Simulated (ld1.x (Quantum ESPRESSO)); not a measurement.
**Reading a pseudo-wave (californium)**

Columns: radius, all-electron u(r) and pseudo u(r) of the 7p shell (level -9.93 eV) of californium in the configuration [Xe] 4f14 5d10 5f10 6s2 6p6 6d0 7s0 7p0; PBE, scalar-relativistic, PAW scheme, ld1.x (Quantum ESPRESSO) 7.5.

```
r (bohr)  all-electron   pseudo
   0.140       -0.0326   0.0217
   0.280        0.0987   0.0827
   0.420       -0.0993   0.1716
   0.560       -0.1675   0.2721
   0.700       -0.0740   0.3663
   0.840        0.0698   0.4382
   0.980        0.1903   0.4765
   1.120        0.2623   0.4768
   1.260        0.2856   0.4407
   1.400        0.2696   0.3754
   1.540        0.2251   0.2909
   1.680        0.1620   0.1975
   1.820        0.0880   0.1035
   1.960        0.0092   0.0139
   2.100       -0.0702  -0.0696
   2.240       -0.1470  -0.1470
   2.380       -0.2192  -0.2192
   2.520       -0.2853  -0.2853
   2.660       -0.3448  -0.3448
   2.800       -0.3970  -0.3970
   2.940       -0.4420  -0.4420
   3.080       -0.4797  -0.4797
   3.220       -0.5103  -0.5103
   3.360       -0.5342  -0.5342
   3.500       -0.5518  -0.5518
   3.640       -0.5634  -0.5634
```

How many radial nodes do the two functions have?

The all-electron 7p function has n − l − 1 = 5 (the table is too coarse to show those close to the nucleus); the pseudo-wave has 1, since 1 lower shell of the same l stays in the valence.

At about which radius was the pseudo-wave matched?

2.35 bohr, where the columns begin to agree (steps of 0.14 bohr).

Is the pseudo-wave norm-conserving?

No, it belongs to a PAW set: the norm inside the radius is not constrained, and the difference is carried by the augmentation charge.

Time and hardware: the run behind this needed 2.8 s of wall time on one thread (processor not recorded).
